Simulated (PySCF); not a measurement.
PySCF input (MN15/def2-TZVPD):

```python
from pyscf import gto, scf, dft

mol = gto.M(
    atom='''
    Rb   -0.00000000   -0.00000000   -0.90239267
    Cl    0.00000000    0.00000000    1.96403109
    ''',
    basis='def2-tzvpd',
    ecp='def2-tzvp',
    charge=0,
    spin=0,
    verbose=4,
)

mf = dft.RKS(mol, xc='mn15').density_fit(auxbasis='def2-universal-jkfit')
mf.grids.level = 4
mf.conv_tol = 1e-9
mf.max_cycle = 100
mf.max_memory = 1500
mf.kernel()
if not mf.converged:
    mf = mf.newton()
    mf.kernel(mf.make_rdm1())
mf.analyze()
```

Output:

```
ECP def2-tzvp not found for  Cl
PySCF version 2.14.0

[INPUT] verbose = 4
[INPUT] num. atoms = 2
[INPUT] num. electrons = 26
[INPUT] charge = 0
[INPUT] spin (= nelec alpha-beta = 2S) = 0
[INPUT] symmetry False subgroup None
[INPUT] Mole.unit = angstrom
[INPUT] Symbol           X                Y                Z      unit          X                Y                Z       unit  Magmom
[INPUT]  1 Rb     0.000000000000   0.000000000000  -0.902392670000 AA    0.000000000000   0.000000000000  -1.705275003115 Bohr   0.0
[INPUT]  2 Cl     0.000000000000   0.000000000000   1.964031090000 AA    0.000000000000   0.000000000000   3.711480860231 Bohr   0.0

nuclear repulsion = 28.2456887221588
number of shells = 29
number of NR pGTOs = 115
number of NR cGTOs = 79
basis = def2-tzvpd
ecp = def2-tzvp

******** <class 'pyscf.df.df_jk.DFRKS'> ********
method = DFRKS
initial guess = minao
damping factor = 0
level_shift factor = 0
DIIS = <class 'pyscf.scf.diis.CDIIS'>
diis_start_cycle = 1
diis_space = 8
diis_damp = 0
SCF conv_tol = 1e-09
SCF conv_tol_grad = None
SCF max_cycles = 100
direct_scf = False
XC library pyscf.dft.libxc version 7.1.2
    S. Lehtola, C. Steigemann, M. J. T. Oliveira, and M. A. L. Marques,  SoftwareX 7, 1–5 (2018)
XC functionals = mn15
    H. S. Yu, X. He, S. L. Li, and D. G. Truhlar,  Chem. Sci. 7, 5032–5051 (2016)
    H. S. Yu, X. He, S. L. Li, and D. G. Truhlar,  Chem. Sci. 7, 5032–5051 (2016)
radial grids:
    Treutler-Ahlrichs [JCP 102, 346 (1995); DOI:10.1063/1.469408] (M4) radial grids

becke partition: Becke, JCP 88, 2547 (1988); DOI:10.1063/1.454033
pruning grids: <function nwchem_prune>
grids dens level: 4
symmetrized grids: False
atomic radii adjust function: <function treutler_atomic_radii_adjust>
small_rho_cutoff = 0
Set gradient conv threshold to 3.16228e-05
Initial guess from minao.
tot grids = 60824
******** <class 'pyscf.df.df.DF'> ********
auxbasis = def2-universal-jkfit
init E= -481.346501653629
  HOMO = -0.492728793907006  LUMO = -0.187793902835729  gap/eV = 8.29770
cycle= 1 E= -484.18392248602  delta_E= -2.84  |g|= 0.476  |ddm|= 2.28
  HOMO = -0.130907991444778  LUMO = -0.0120805748574144  gap/eV = 3.23346
cycle= 2 E= -484.205109156674  delta_E= -0.0212  |g|= 0.483  |ddm|= 1.05
  HOMO = -0.236824494303857  LUMO = -0.014084185059919  gap/eV = 6.06107
cycle= 3 E= -484.253688207006  delta_E= -0.0486  |g|= 0.0445  |ddm|= 0.416
  HOMO = -0.239353992090123  LUMO = -0.0152911760156907  gap/eV = 6.09706
cycle= 4 E= -484.254023401409  delta_E= -0.000335  |g|= 0.00969  |ddm|= 0.0676
  HOMO = -0.240981270539965  LUMO = -0.0148361514527379  gap/eV = 6.15372
cycle= 5 E= -484.254045332921  delta_E= -2.19e-05  |g|= 0.00333  |ddm|= 0.0129
  HOMO = -0.241159929411083  LUMO = -0.0150043889565328  gap/eV = 6.15401
cycle= 6 E= -484.254048466452  delta_E= -3.13e-06  |g|= 0.000444  |ddm|= 0.00331
  HOMO = -0.241248132103814  LUMO = -0.0151324135215588  gap/eV = 6.15292
cycle= 7 E= -484.254048553019  delta_E= -8.66e-08  |g|= 8.94e-05  |ddm|= 0.000955
  HOMO = -0.24126634547325  LUMO = -0.0151660845318276  gap/eV = 6.15250
cycle= 8 E= -484.254048558675  delta_E= -5.66e-09  |g|= 1.4e-05  |ddm|= 0.000306
  HOMO = -0.241265794961863  LUMO = -0.0151646505377516  gap/eV = 6.15253
cycle= 9 E= -484.254048558823  delta_E= -1.48e-10  |g|= 1.44e-06  |ddm|= 5.58e-05
  HOMO = -0.241265430343321  LUMO = -0.0151637843056606  gap/eV = 6.15254
Extra cycle  E= -484.254048558823  delta_E= -4.55e-13  |g|= 6.38e-07  |ddm|= 5.83e-06
converged SCF energy = -484.254048558823
**** SCF Summaries ****
Total Energy =                        -484.254048558823342
Nuclear Repulsion Energy =              28.245688722158789
One-electron Energy =                 -734.452622930889333
Two-electron Energy =                  221.952885649907273
Two-electron Coulomb Energy =          253.925096872502763
DFT Exchange-Correlation Energy =      -31.972211222595497
HOMO-LUMO gap [eV] =                     6.152539170088166
**** MO energy ****
MO #1   energy= -100.191462963979  occ= 2
MO #2   energy= -9.01455126212304  occ= 2
MO #3   energy= -7.0271340242291   occ= 2
MO #4   energy= -7.02704764912066  occ= 2
MO #5   energy= -7.02704764912059  occ= 2
MO #6   energy= -1.32555776521361  occ= 2
MO #7   energy= -0.706366577826549 occ= 2
MO #8   energy= -0.685836441988379 occ= 2
MO #9   energy= -0.685836441988338 occ= 2
MO #10  energy= -0.660043644708548 occ= 2
MO #11  energy= -0.24735038863463  occ= 2
MO #12  energy= -0.241265430343372 occ= 2
MO #13  energy= -0.241265430343321 occ= 2
MO #14  energy= -0.0151637843056606 occ= 0
MO #15  energy= 0.0195814808944914 occ= 0
MO #16  energy= 0.019581480894528  occ= 0
MO #17  energy= 0.0261907180303718 occ= 0
MO #18  energy= 0.0385875902170975 occ= 0
MO #19  energy= 0.0387239885577364 occ= 0
MO #20  energy= 0.0463080947265321 occ= 0
MO #21  energy= 0.0489148731593133 occ= 0
MO #22  energy= 0.0489148731593506 occ= 0
MO #23  energy= 0.065371805815136  occ= 0
MO #24  energy= 0.0967173168267612 occ= 0
MO #25  energy= 0.0967173168267757 occ= 0
MO #26  energy= 0.100704967631222  occ= 0
MO #27  energy= 0.107182642890308  occ= 0
MO #28  energy= 0.107294393641985  occ= 0
MO #29  energy= 0.129603072940734  occ= 0
MO #30  energy= 0.129603072940779  occ= 0
MO #31  energy= 0.15279479140058   occ= 0
MO #32  energy= 0.172994104872731  occ= 0
MO #33  energy= 0.172994104872809  occ= 0
MO #34  energy= 0.17786653970566   occ= 0
MO #35  energy= 0.295093096193167  occ= 0
MO #36  energy= 0.295097393134597  occ= 0
MO #37  energy= 0.299874820737922  occ= 0
MO #38  energy= 0.299874820737924  occ= 0
MO #39  energy= 0.308626508948672  occ= 0
MO #40  energy= 0.322140889712169  occ= 0
MO #41  energy= 0.361075633418622  occ= 0
MO #42  energy= 0.361096219747036  occ= 0
MO #43  energy= 0.415866607456206  occ= 0
MO #44  energy= 0.415866607456211  occ= 0
MO #45  energy= 0.427942451690991  occ= 0
MO #46  energy= 0.5784928377889    occ= 0
MO #47  energy= 0.578492837788972  occ= 0
MO #48  energy= 0.586646079448906  occ= 0
MO #49  energy= 0.620573242364217  occ= 0
MO #50  energy= 0.620573242364253  occ= 0
MO #51  energy= 0.643787641540982  occ= 0
MO #52  energy= 0.753921782710263  occ= 0
MO #53  energy= 0.753926134054792  occ= 0
MO #54  energy= 0.788388057323142  occ= 0
MO #55  energy= 0.788388057323196  occ= 0
MO #56  energy= 0.790666192313495  occ= 0
MO #57  energy= 0.962986884458374  occ= 0
MO #58  energy= 1.18206420002969   occ= 0
MO #59  energy= 2.03385313107482   occ= 0
MO #60  energy= 2.03390567125238   occ= 0
MO #61  energy= 2.06360204731814   occ= 0
MO #62  energy= 2.06360204731815   occ= 0
MO #63  energy= 2.08707138442587   occ= 0
MO #64  energy= 2.20029903342059   occ= 0
MO #65  energy= 2.20033808841738   occ= 0
MO #66  energy= 2.20463211669011   occ= 0
MO #67  energy= 2.20463211669014   occ= 0
MO #68  energy= 2.20568522711176   occ= 0
MO #69  energy= 2.20568522711182   occ= 0
MO #70  energy= 2.25256824794488   occ= 0
MO #71  energy= 2.40442532042162   occ= 0
MO #72  energy= 2.40442532042171   occ= 0
MO #73  energy= 2.49365918103152   occ= 0
MO #74  energy= 10.4887491556538   occ= 0
MO #75  energy= 10.4887491556538   occ= 0
MO #76  energy= 10.5552531548133   occ= 0
MO #77  energy= 12.784638227971    occ= 0
MO #78  energy= 24.5217365181364   occ= 0
MO #79  energy= 39.2518498060473   occ= 0
 ** Mulliken pop on meta-lowdin orthogonal AOs  **
 ** Mulliken pop  **
pop of  0 Rb 4s           1.87828
pop of  0 Rb 5s           0.06962
pop of  0 Rb 6s           0.01361
pop of  0 Rb 7s           0.01838
pop of  0 Rb 8s           0.00958
pop of  0 Rb 9s           0.05575
pop of  0 Rb 4px          1.90731
pop of  0 Rb 4py          1.36375
pop of  0 Rb 4pz          1.36375
pop of  0 Rb 5px          0.00238
pop of  0 Rb 5py          0.31584
pop of  0 Rb 5pz          0.31584
pop of  0 Rb 6px          0.04538
pop of  0 Rb 6py          0.01437
pop of  0 Rb 6pz          0.01437
pop of  0 Rb 7px          0.00655
pop of  0 Rb 7py          0.28691
pop of  0 Rb 7pz          0.28691
pop of  0 Rb 4dxy         0.00042
pop of  0 Rb 4dyz         0.00249
pop of  0 Rb 4dz^2        0.00042
pop of  0 Rb 4dxz         0.00000
pop of  0 Rb 4dx2-y2      0.00000
pop of  0 Rb 5dxy         0.00163
pop of  0 Rb 5dyz         0.00277
pop of  0 Rb 5dz^2        0.00163
pop of  0 Rb 5dxz         0.00000
pop of  0 Rb 5dx2-y2      0.00000
pop of  0 Rb 6dxy         0.00518
pop of  0 Rb 6dyz         0.01438
pop of  0 Rb 6dz^2        0.00518
pop of  0 Rb 6dxz         0.00000
pop of  0 Rb 6dx2-y2      0.00000
pop of  1 Cl 1s           1.99995
pop of  1 Cl 2s           1.99871
pop of  1 Cl 3s           1.96073
pop of  1 Cl 4s           0.02506
pop of  1 Cl 5s           0.00836
pop of  1 Cl 6s           0.00273
pop of  1 Cl 2px          1.99985
pop of  1 Cl 2py          1.99985
pop of  1 Cl 2pz          1.99985
pop of  1 Cl 3px          1.97932
pop of  1 Cl 3py          1.97932
pop of  1 Cl 3pz          1.94734
pop of  1 Cl 4px          0.01130
pop of  1 Cl 4py          0.01130
pop of  1 Cl 4pz          0.01829
pop of  1 Cl 5px          0.00274
pop of  1 Cl 5py          0.00274
pop of  1 Cl 5pz          0.00497
pop of  1 Cl 6px          0.00074
pop of  1 Cl 6py          0.00074
pop of  1 Cl 6pz          0.00187
pop of  1 Cl 7px          0.00037
pop of  1 Cl 7py          0.00037
pop of  1 Cl 7pz          0.00040
pop of  1 Cl 3dxy         0.00000
pop of  1 Cl 3dyz         0.00239
pop of  1 Cl 3dz^2        0.00161
pop of  1 Cl 3dxz         0.00239
pop of  1 Cl 3dx2-y2      0.00000
pop of  1 Cl 4dxy         0.00000
pop of  1 Cl 4dyz         0.00614
pop of  1 Cl 4dz^2        0.00130
pop of  1 Cl 4dxz         0.00614
pop of  1 Cl 4dx2-y2      0.00000
pop of  1 Cl 5dxy         0.00000
pop of  1 Cl 5dyz         0.00889
pop of  1 Cl 5dz^2        0.00233
pop of  1 Cl 5dxz         0.00889
pop of  1 Cl 5dx2-y2      0.00000
pop of  1 Cl 4f-3         0.00000
pop of  1 Cl 4f-2         0.00000
pop of  1 Cl 4f-1         0.00016
pop of  1 Cl 4f+0         0.00003
pop of  1 Cl 4f+1         0.00016
pop of  1 Cl 4f+2         0.00000
pop of  1 Cl 4f+3         0.00000
 ** Mulliken atomic charges  **
charge of    0Rb =      0.99734
charge of    1Cl =     -0.99734
Dipole moment(X, Y, Z, Debye): -0.00000, -0.00000, -11.11341
```

The molecule lies along z, so px and py populations must be equal, as they are on Cl. The orbital-by-orbital populations printed for Rb break this symmetry. They are an artefact of the meta-Löwdin analysis and should not be read as orbital occupations.
